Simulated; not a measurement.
Reactions of CH$_{8}$BNSi, SMILES `B[SiH2]CN`.

Gas-phase electronic energies from the program, PBE0-D4/def2-TZVP geometries. CBS: MP2 limit from def2 TZ/QZ plus the TZ coupled-cluster correction, frozen cores. This one scheme is used for every species. DFT in def2-TZVPP. B3LYP here is the variant with VWN-RPA as its local correlation; programs differ in this. One conformer a species, not always the lowest.

```
                                                              reaction  ωB97X-V (kJ/mol)  ωB97M-V (kJ/mol)  B3LYP-D4 (kJ/mol)  PBE-D4 (kJ/mol)
`B[SiH2]CN` + `[CH2]1[NH][AlH]1` → `[BH2][Al]1[CH2][NH]1` + `NC[SiH3]`                -2                -3                 -6               -8
         `B[SiH2]CN` + `CO[Si](O)(F)F` → `B[Si](O)(F)OC` + `NC[SiH2]F`                19                21                 19               21
                     `B[SiH2]CN` + `C=C(N)O` → `BOC(=C)N` + `NC[SiH3]`              -147              -152               -157             -146
                     `B[SiH2]CN` + `[SiH3]S` → `NC[SiH2]S[SiH3]` + BH₃               -85               -90                -89              -82
                                 `B[SiH2]CN` + H₂S → `NC[SiH2]S` + BH₃               -78               -82                -79              -70
                           `B[SiH2]CN` + `C#N` → `B[SiH2]C#N` + CH₃NH₂               -59               -57                -60              -55
           `B[SiH2]CN` + `FC[SiH](F)Cl` → `BC[SiH](F)Cl` + `NC[SiH2]F`              -292              -303               -293             -279
```

(1) Give the CCSD(T)/CBS values in the same order. (Estimate.)

Largest T1 diagnostic: 0.016, for `[BH2][Al]1[CH2][NH]1`.

Answers

(1) The program gave: -4, 24, -151, -90, -81, -58, -305 kJ/mol.

Wall-clock times of runs on species here (3 to 14 atoms): PBE-D4/def2-TZVPP single point (19 runs), 0.2 to 4 s each on 2 to 4 threads, plus one NVIDIA H100 GPU for one of the runs; PBE0-D4/def2-TZVP vibrational analysis (14 runs), 2.9 s to 3.7 min each on 2 to 4 threads. They ran on various AMD EPYC and Arm Neoverse processors (where recorded). Some hosts and some GPUs were shared, so the times are rough. The program was a development build.
